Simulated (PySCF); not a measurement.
Species: CH8AsGa.
Z-matrix (Å and degrees, PBE0-D3(BJ)/def2-SVP geometry), rows numbered from 1:
```
C 
As  1  1.9453
Ga  2  2.5901  1  114.55
H   1  1.0972  2  111.89  3  -179.36
H   1  1.0984  2  108.17  3    59.37
H   1  1.0984  2  108.24  3   -58.06
H   2  1.5129  1  100.66  3   129.92
H   2  1.5130  1  100.58  3  -130.61
H   3  1.5810  2   95.75  1   -57.41
H   3  1.5811  2   95.56  1    61.27
H   3  1.5763  2  100.01  1  -178.15
```

IAO charges (e) from the PBE0/pcSseg-1 density (PySCF), one withheld:

| atom | bonded to | charge |
| --- | --- | --- |
| C1 | As2 H4 H5 H6 | ? |
| As2 | C1 Ga3 H7 H8 | +0.4988 |
| Ga3 | As2 H9 H10 H11 | +0.0607 |
| H4 | C1 | +0.1639 |
| H5 | C1 | +0.1702 |
| H6 | C1 | +0.1702 |
| H7 | As2 | -0.0152 |
| H8 | As2 | -0.0153 |
| H9 | Ga3 | -0.1448 |
| H10 | Ga3 | -0.1448 |
| H11 | Ga3 | -0.1385 |

Question: What is the charge on C1?

Answer: The charges add up to the total charge, 0. The others sum to +0.6052, which leaves -0.6052 e for C1 (methyl carbon); the computed value is -0.6053, the difference coming from rounding.

Question: Add each hydrogen's charge to the atom that carries it.

Answer: C1 -0.1010, As2 +0.4683, Ga3 -0.3674.

Question: Across which bond do the charges differ most?

Answer: As2–C1: +0.4988 on As2 against -0.6053 on C1, a difference of 1.1041 e. The lower charge is on the more electronegative element of the two (Pauling values: C 2.55, As 2.18).

Question: Take the bonds between elements whose Pauling electronegativities differ by more than 0.25. In how many does the more electronegative atom carry the lower charge?

Answer: In 7 of 8; it doesn't in As2–Ga3.

Question: How much positive and how much negative charge does this set hold in all?

Answer: +1.0638 e on 5 atoms and -1.0639 e on 6.

The IAO scheme counts the electrons in orthogonalised intrinsic atomic orbitals, a minimal basis polarised so that it spans the occupied orbitals exactly. Isolated species at its PBE0-D3(BJ)/def2-SVP geometry, gas phase. The calculation is non-relativistic, for gallium and arsenic too.

Run time: the PBE0/pcSseg-1 NMR shielding run behind this (11 atoms in its input) took 12 s (wall time) on one thread (processor not recorded).
